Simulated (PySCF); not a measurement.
## TiF4(dth): computed shieldings and shifts

TiF4(dth), C4H10F4S2Ti, point group C1.

Geometry:
| atom | x (Å) | y (Å) | z (Å) |
| --- | --- | --- | --- |
| Ti1 | -1.551 | -1.503 | -0.018 |
| F2 | -1.179 | -1.128 | 1.694 |
| F3 | -1.153 | -1.153 | -1.727 |
| S4 | 1.201 | -1.312 | 0.110 |
| C5 | 1.759 | -1.420 | -1.598 |
| C6 | 1.384 | 0.457 | 0.449 |
| C7 | 0.520 | 1.383 | -0.388 |
| S8 | -1.266 | 1.245 | -0.127 |
| C9 | -1.431 | 1.781 | 1.584 |
| H10 | 2.764 | -0.988 | -1.704 |
| H11 | 1.802 | -2.492 | -1.831 |
| H12 | 1.032 | -0.950 | -2.273 |
| H13 | 2.448 | 0.718 | 0.320 |
| H14 | 1.157 | 0.555 | 1.521 |
| H15 | 0.656 | 1.196 | -1.464 |
| H16 | 0.808 | 2.432 | -0.207 |
| H17 | -0.990 | 1.042 | 2.265 |
| H18 | -2.511 | 1.826 | 1.779 |
| H19 | -0.998 | 2.783 | 1.718 |
| F20 | -3.268 | -1.225 | -0.020 |
| F21 | -1.371 | -3.232 | -0.013 |

GIAO calculations in PySCF 2.14 on the PBE0-D3(BJ)/def2-SVP structure: isolated species, non-relativistic, equivalent atoms averaged; basis pcSseg-1 (pcSseg-2 on Ti).

(1) Give the isotropic shieldings (ppm) with B3LYP, PBE, PBE0.

(2) And the chemical shifts, against references computed in the same way?

(3) Which part of the shielding of Ti1 depends on the functional?

Answers

(1) 
```
                  atoms                          environment   B3LYP     PBE    PBE0
                    Ti1                Ti bonded to 4 F, 2 S       7    -101      57
                  S4/S8             sulfur bonded to 2 C, Ti     499     498     534
                F20/F21                fluorine bonded to Ti  -156.3  -165.9  -143.9
                  F2/F3                fluorine bonded to Ti   -67.7   -94.2   -55.1
                  C6/C7           carbon bonded to C, S, 2 H   142.6   142.6   149.4
                  C5/C9              carbon bonded to S, 3 H   160.5   161.3   166.7
        H13/H14/H15/H16  hydrogen on a carbon bonded to C, S   28.87   28.59   28.77
H10/H11/H12/H17/H18/H19     hydrogen on a carbon bonded to S   29.27   29.10   29.17
     HOMO–LUMO gap (eV)                                    –    5.17    3.54    5.73
```

(2) 
```csv
atoms,"nucleus, reference",B3LYP,PBE,PBE0
Ti1,"⁴⁹Ti, TiCl4",-1008,-886,-997
S4/S8,"³³S, CS2",-14,-7,-38
F20/F21,"¹⁹F, CFCl3",328.2,310.6,321.1
F2/F3,"¹⁹F, CFCl3",239.6,239.0,232.4
C6/C7,"¹³C, TMS",36.6,37.5,35.0
C5/C9,"¹³C, TMS",18.8,18.8,17.7
H13/H14/H15/H16,"¹H, TMS",2.51,2.61,2.50
H10/H11/H12/H17/H18/H19,"¹H, TMS",2.11,2.10,2.10
```

(3) Diamagnetic: B3LYP 1606, PBE 1608, PBE0 1606 ppm; paramagnetic: B3LYP -1599, PBE -1710, PBE0 -1549 ppm. The diamagnetic part, set mainly by inner electrons, hardly moves; the paramagnetic part goes with low-lying magnetically allowed excitations and carries the spread.

Unscaled 19F shifts against computed CFCl3 carry errors that often reach 10 to 50 ppm.

Wall times with 21 atoms in the input: B3LYP/pcSseg-1 Ti:pcSseg-2 NMR shielding, 56 s; PBE/pcSseg-1 Ti:pcSseg-2 NMR shielding, 72 s; PBE0/pcSseg-1 Ti:pcSseg-2 NMR shielding, 87 s. They ran on 2 threads of AMD EPYC 7B13. This isn't a like-for-like benchmark. The hosts were shared, so the times are rough.
